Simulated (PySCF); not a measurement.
Structure problem from calculated spectra and properties.

Formula: C2H2BBr.

* Valence photoelectron: vertical ionisation energy: 10.77 eV [ΔSCF CAM-B3LYP/def2-SVPD]
* UV, strongest line: among the 10 lowest singlet transitions: S9 at 7.99 eV (155 nm, f = 0.482) [TDDFT CAM-B3LYP/def2-SVPD]
* 1H NMR: chemical shifts (computed TMS as zero) by class: 6.74 (1 H), 4.81 (1 H) ppm [GIAO PBE0/pcSseg-1]
* UV, first state: lowest singlet excitation: 4.24 eV (292 nm, f = 0.000) [TDDFT CAM-B3LYP/def2-SVPD]
* NMR, other nuclei: isotropic shieldings of nuclei other than C and H, by class: 39 (1 B), 1933 (1 Br) ppm [GIAO PBE0/pcSseg-1]
* Triplet: lowest triplet excitation (Tamm–Dancoff): 3.93 eV [TDA CAM-B3LYP/def2-SVPD]
* Couplings: largest of the computed one-bond spin–spin couplings (means over like bonds): 13C–1H +268.9, 11B–1H +181.3, 13C–13C +177.6, 13C–11B +113.8 Hz [B3LYP/pcJ-1 (pcSseg-1 on Br)]
* Rotational structure: rotational constants A, B, C: 29.843, 1.984, 1.860 GHz [PBE0-D3(BJ)/def2-SVP]
* Polarisability: 59.6 au [CAM-B3LYP/def2-SVPD]
* 13C NMR: chemical shifts (computed TMS as zero) by class: 130.6 (1 C), 94.9 (1 C) ppm [GIAO PBE0/pcSseg-1]

Gas-phase values; electronic properties from PySCF, density fitting. Levels stand in brackets. Isolated species at its PBE0-D3(BJ)/def2-SVP geometry, gas phase. Relativistic effects, spin–orbit coupling among them, are left out although an element past zinc is present. NMR values are class means; diastereotopic atoms form classes of their own.

Task: Give a SMILES that accounts for the data.

Result: Numbering: `[CH:1]#[C:2][BH:3][Br:4]`. 2 carbons fall into 2 classes; from least to most shielded: terminal alkyne carbon [C1] (130.6 ppm), alkyne carbon [C2] (94.9 ppm). Hydrogen classes from least to most shielded: 1 H on a three-coordinate boron, B3 (6.74 ppm), 1 H on a terminal alkyne carbon, C1 (4.81 ppm). The other shieldings belong to: 39 ppm, three-coordinate boron [B3]; 1933 ppm, bromine bonded to B [Br4]. The couplings run between: +268.9 Hz, terminal alkyne carbon [C1] and its hydrogen; +181.3 Hz, three-coordinate boron [B3] and its hydrogen; +177.6 Hz, terminal alkyne carbon [C1] and alkyne carbon [C2]; +113.8 Hz, alkyne carbon [C2] and three-coordinate boron [B3]. S1 is mainly HOMO−1→LUMO (weight 0.87); the largest Löwdin shares of the orbital it empties are 0.37 on the terminal alkyne carbon, 0.34 on the alkyne carbon, 0.10 on the bromine bonded to B and 0.10 on the three-coordinate boron, of the orbital it fills 0.38 on the three-coordinate boron, 0.19 on the alkyne carbon, 0.19 on the terminal alkyne carbon and 0.16 on the bromine bonded to B. The first electron is taken from the HOMO, whose largest Löwdin shares are 0.77 on the bromine bonded to B, 0.09 on the three-coordinate boron, 0.07 on the alkyne carbon and 0.04 on the terminal alkyne carbon. The optimised geometry has point group Cs and is an asymmetric top. Structure: `C#CBBr`. The assignments are read from this structure; whether some other isomer fits the data as well wasn't checked.

Time and hardware: 4 timed runs behind this (inputs of 6 atoms) took 14 to 93 s of wall time each, on one thread of Arm Neoverse N1. Of these: PBE0/pcSseg-1 NMR shielding, 14 s; PBE0-D3(BJ)/def2-SVP geometry optimisation, 29 s; TDDFT CAM-B3LYP/def2-SVPD, 93 s. The times give a sense of scale, and aren't a controlled comparison. The hosts were shared with other jobs, which can slow a run.
